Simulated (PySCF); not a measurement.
# Which basis set comes closest?

Molecule: SMILES N#CC1CCCC1, C$_{6}$H$_{9}$N.

Molfile (atoms numbered from 1):
```
C6H9N
     RDKit          3D

 16 16  0  0  0  0  0  0  0  0999 V2000
    2.7805    0.7289   -1.2062 N   0  0  0  0  0  0  0  0  0  0  0  0
    2.0126    0.5710   -0.3539 C   0  0  0  0  0  0  0  0  0  0  0  0
    1.0263    0.3681    0.7023 C   0  0  0  0  0  0  0  0  0  0  0  0
   -0.1778    1.3406    0.5702 C   0  0  0  0  0  0  0  0  0  0  0  0
   -1.2943    0.4881   -0.0237 C   0  0  0  0  0  0  0  0  0  0  0  0
   -1.1031   -0.8546    0.6729 C   0  0  0  0  0  0  0  0  0  0  0  0
    0.4129   -1.0642    0.6480 C   0  0  0  0  0  0  0  0  0  0  0  0
    1.5487    0.5360    1.6571 H   0  0  0  0  0  0  0  0  0  0  0  0
    0.0663    2.2331   -0.0224 H   0  0  0  0  0  0  0  0  0  0  0  0
   -0.4644    1.6831    1.5766 H   0  0  0  0  0  0  0  0  0  0  0  0
   -2.2927    0.9251    0.1269 H   0  0  0  0  0  0  0  0  0  0  0  0
   -1.1457    0.3741   -1.1110 H   0  0  0  0  0  0  0  0  0  0  0  0
   -1.4632   -0.7857    1.7134 H   0  0  0  0  0  0  0  0  0  0  0  0
   -1.6497   -1.6811    0.1954 H   0  0  0  0  0  0  0  0  0  0  0  0
    0.7129   -1.5578   -0.2881 H   0  0  0  0  0  0  0  0  0  0  0  0
    0.7786   -1.6928    1.4718 H   0  0  0  0  0  0  0  0  0  0  0  0
  1  2  3  0
  2  3  1  0
  3  4  1  0
  4  5  1  0
  5  6  1  0
  6  7  1  0
  7  3  1  0
  3  8  1  0
  4  9  1  0
  4 10  1  0
  5 11  1  0
  5 12  1  0
  6 13  1  0
  6 14  1  0
  7 15  1  0
  7 16  1  0
M  END
```

Geometry PBE0-D3(BJ)/def2-SVP throughout; GIAO in PySCF, gas phase, one conformer, non-relativistic; equivalent atoms averaged; functional PBE0.

Reference values (measured; solution, not stated per compound (mostly CDCl3 or CCl4); Pretsch, Buehlmann, Badertscher, Structure Determination of Organic Compounds, 4th ed. (2009)): δ(C3) = 27.0 ppm, δ(C4/C7) = 30.5 ppm, δ(C5/C6) = 24.2 ppm. Computed shifts are taken against TMS, calculated as an isolated molecule at each level.

Task: How do the basis sets STO-3G, pcSseg-0, 6-31G, 6-31G*, cc-pVDZ, def2-SVP, pcSseg-1, aug-cc-pVDZ, 6-311+G(2d,p), def2-TZVP perform against the reference? Times are CPU seconds on shared hosts with different chips, so compare them loosely.

Result: 
```csv
basis set,functions,C3,C4/C7,C5/C6,mean abs. error C,core-s
STO-3G,44,34.5,34.8,31.7,6.4,3.5
pcSseg-0,81,28.8,35.1,29.8,4.0,7.6
6-31G,81,28.4,33.7,29.1,3.2,7.7
6-31G*,116,25.6,31.8,27.8,2.1,11
cc-pVDZ,143,28.1,33.7,29.7,3.3,18
def2-SVP,143,24.0,31.5,27.4,2.4,17
pcSseg-1,164,26.4,34.6,29.7,3.4,15
aug-cc-pVDZ,242,26.4,33.4,29.5,2.9,40
"6-311+G(2d,p)",243,26.5,34.0,29.4,3.1,33
def2-TZVP,271,27.6,34.9,30.3,3.7,48
```

For 13C the closest is 6-31G* (2.1 ppm, with def2-SVP practically level) and the furthest STO-3G (6.4 ppm). Where a smaller basis beats a larger one, errors probably cancel. One molecule is a small sample, and vibrational and solvent effects are absent from the calculation.

A small basis that lands close on one nucleus may do so by chance; judge by the trend and by all nuclei.
